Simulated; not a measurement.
Md I, configuration [Rn] 5f13 7s2 (the NIST ground configuration). Method: Dirac Kohn-Sham, BLYP, spin-unpolarised, spherical densities, finite nucleus; open shells fill j = l - 1/2 first; Fermi nuclear charge, rms radius 5.89 fm (estimated from 0.836 A^(1/3) + 0.57 fm); computed with a radial shooting solver on a logarithmic mesh with Libxc functionals.

Normalised radial functions P(r) = r R(r) (large component), r in bohr:

r	6s1/2	7s1/2
0.002908	0.1447	0.0398
0.004005	0.1507	0.0414
0.00556	0.1424	0.0392
0.007656	0.1121	0.0308
0.01054	0.0527	0.0145
0.01452	-0.0365	-0.0101
0.02016	-0.1421	-0.0391
0.02776	-0.2145	-0.0590
0.03823	-0.1896	-0.0521
0.05264	-0.0229	-0.0062
0.0725	0.2162	0.0596
0.1006	0.2967	0.0814
0.1386	0.0164	0.0039
0.1909	-0.3776	-0.1040
0.2628	-0.2779	-0.0742
0.3649	0.3670	0.1039
0.5025	0.5606	0.1464
0.692	-0.1847	-0.0723
0.9529	-0.9803	-0.2565
1.312	-1.0036	-0.1234
1.822	-0.5260	0.2356
2.509	-0.1576	0.5167
3.455	-0.0250	0.5669
4.758	-0.0018	0.4157
6.605	0.0000	0.2011
9.096	0.0000	0.0618
12.53	0.0000	0.0107

6s1/2: eigenvalue -61.079 eV, 5 radial nodes at r = 0.0129, 0.0543, 0.140, 0.306, 0.651 bohr, <r> = 1.23 bohr, 90 % of the charge inside 1.76 bohr. 7s1/2: eigenvalue -4.022 eV, 6 radial nodes at r = 0.0129, 0.0543, 0.140, 0.304, 0.635, 1.48 bohr, <r> = 3.80 bohr, 90 % of the charge inside 5.68 bohr.

Run time: the calculation behind this took 0.24 s (wall time) on one thread (processor not recorded).
